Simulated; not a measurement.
Es+, 98 electrons, occupied as [Rn] 5f11 7s1.

Method: Dirac Kohn-Sham, LDA (Slater exchange, Perdew-Wang correlation), spin-unpolarised, spherical densities, point nucleus; open shells fill j = l - 1/2 first; computed with a radial shooting solver on a logarithmic mesh with Libxc functionals.

Energy parts (Ry):
total: -67980.4870
kinetic: 87459.0930
electron-nucleus: -179412.5810
Hartree: 25040.4220
exchange-correlation: -1067.4210

Orbitals (lengths in bohr, moments of r in powers of bohr; <r^-3> diverges for s and p1/2; r(max) is where P^2 peaks):
orbital  occ.  eigenvalue (Ry)      <r^2>  <r^-3>    r(max)      <r>  small-component weight
1s1/2       2        -10207.33  0.0002106       -  0.007039  0.01217                1.52e-01
2s1/2       2        -1961.812   0.003066       -   0.04318  0.05023                3.64e-02
2p1/2       2        -1895.481   0.002077       -   0.03012  0.04025                3.65e-02
2p3/2       4        -1487.422   0.003235   46250   0.04003  0.05149                2.98e-02
3s1/2       2        -506.7317    0.01993       -    0.1225   0.1314                1.26e-02
3p1/2       2        -476.7095    0.01777       -    0.1129   0.1229                1.26e-02
3p3/2       4        -380.8775    0.02381   11850    0.1324   0.1430                1.06e-02
3d3/2       4        -334.9806    0.01769    2126    0.1011   0.1228                1.05e-02
3d5/2       6        -316.4452    0.01927    1562    0.1062   0.1285                1.00e-02
4s1/2       2        -134.6535    0.09105       -    0.2717   0.2837                4.71e-03
4p1/2       2        -120.8788    0.09001       -    0.2670   0.2809                4.61e-03
4p3/2       4        -94.96368     0.1160    3255    0.3041   0.3196                3.84e-03
4d3/2       4        -73.56854     0.1132   557.4    0.2907   0.3134                3.62e-03
4d5/2       6        -68.95021     0.1211   397.1    0.3010   0.3245                3.45e-03
4f5/2       6        -40.72858     0.1101   102.5    0.2513   0.3077                3.11e-03
4f7/2       8        -39.45389     0.1138   94.92    0.2557   0.3130                3.03e-03
5s1/2       2        -31.16873     0.3733       -    0.5534   0.5776                1.63e-03
5p1/2       2        -25.53098     0.3990       -    0.5653   0.5958                1.53e-03
5p3/2       4        -18.83949     0.5157   834.9    0.6396   0.6776                1.24e-03
5d3/2       4        -10.68954     0.6271   122.0    0.6784   0.7428                1.02e-03
5d5/2       6         -9.70059     0.6758   85.13    0.7019   0.7710                9.54e-04
5f5/2       6         -0.89663      1.616   11.18    0.8412    1.138                4.89e-04
5f7/2       5         -0.76561      1.777   9.905    0.8596    1.186                4.60e-04
6s1/2       2         -4.76449      1.830       -     1.164    1.279                3.90e-04
6p1/2       2         -3.10683      2.306       -     1.263    1.430                3.09e-04
6p3/2       4         -2.08935      3.328   116.3     1.485    1.715                2.12e-04
7s1/2       1         -0.71856      13.72       -     3.045    3.496                4.78e-05

The highest occupied level is 7s1/2 at -9.776 eV. For comparison, the ionisation energy in NIST's Atomic Spectra Database is 12.2 eV (semi-empirical). In exact Kohn-Sham theory the highest level is minus the ionisation energy, but local and semilocal functionals leave it too shallow, through self-interaction and a potential that decays too fast; potentials with the right tail come closer. Summed over all electrons, <r^2> = 68.01 bohr^2, which gives a Langevin (diamagnetic) susceptibility term of -53.9 x 10^-6 cm^3/mol.

Beside tabulated values, note that spin-unpolarised runs miss the spin-polarisation part of the exchange energy of open shells.

The calculation behind this took 0.4 s of wall time on one thread (processor not recorded).
